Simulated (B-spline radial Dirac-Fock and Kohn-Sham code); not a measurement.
# Pu⁷⁶⁺: scattering cross sections and density moments

System: the Pu⁷⁶⁺ ion, [Ne] 3s2 3p6.

The computed values come from a B-spline atomic structure program: configuration-average Dirac-Fock orbitals.

```
Sum of ⟨r⟩                          : 1.524 bohr
Sum of ⟨r²⟩                         : 0.1979 bohr²
Sum of ⟨1/r⟩                        : 569.43 per bohr
Langevin diamagnetic susceptibility : -0.157 × 10⁻⁶ cm³/mol
Lamb shielding (α²/3)Σ⟨1/r⟩         : 10110 ppm
```

Coherent scattering is the Thomson cross section weighted by f₀², without anomalous dispersion; incoherent scattering is Klein-Nishina weighted by S. The Lamb formula is the non-relativistic shielding expression. Electron correlation is left out. A dash stands where the photon energy is too low for the approximation behind that column; near and below the binding energies the other columns are rough too.

```csv
hν (keV),coherent (b),incoherent (b),incoherent per electron (b)
1,215.4,–,–
2,215.1,–,–
5,212.7,–,–
17.4793,185.3,–,–
20,177.6,–,–
30,145.3,–,–
50,94.06,3.286,0.183
100,42.70,4.830,0.268
```
